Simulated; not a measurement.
Kinetic energies: the exact non-interacting value of the Kohn-Sham orbitals and orbital-free approximations, in hartree. Species: Mc [Rn] 5f14 6d10 7s2 7p3; Eu [Xe] 4f7 6s2; In2+ [Kr] 4d10 5s1; Cr [Ar] 3d5 4s1. Method: non-relativistic Kohn-Sham, PBE, spin-polarised, spherical densities, point nucleus; computed with a radial shooting solver on a logarithmic mesh with Libxc functionals. Every spin shell is full or empty, so the densities are truly spherical. Functionals are evaluated on that one density, not self-consistently.

| functional | Mc | Eu | In2+ | Cr |
|---|---|---|---|---|
| exact | 43582.6 | 10423.3 | 5738.95 | 1043.36 |
| Thomas-Fermi | 41795 | 9900.5 | 5433.8 | 973.42 |
| TF + vW/9 | 43311 | 10346 | 5700.6 | 1035.4 |
| revAPBEK | 43652 | 10443 | 5756.9 | 1047.2 |
| Pearson | 43261 | 10326 | 5686.3 | 1029.2 |
| LKT | 49636 | 12245 | 6849.6 | 1313.1 |
| PG1 | 48285 | 11847 | 6612.0 | 1258.7 |
| DePristo-Kress | 43493 | 10402 | 5734.2 | 1042.5 |
| Ernzerhof | 43386 | 10372 | 5716.8 | 1040.2 |

Timing: 4 timed runs behind this took 0.26 to 0.57 s of wall time each, on one thread (processor not recorded).
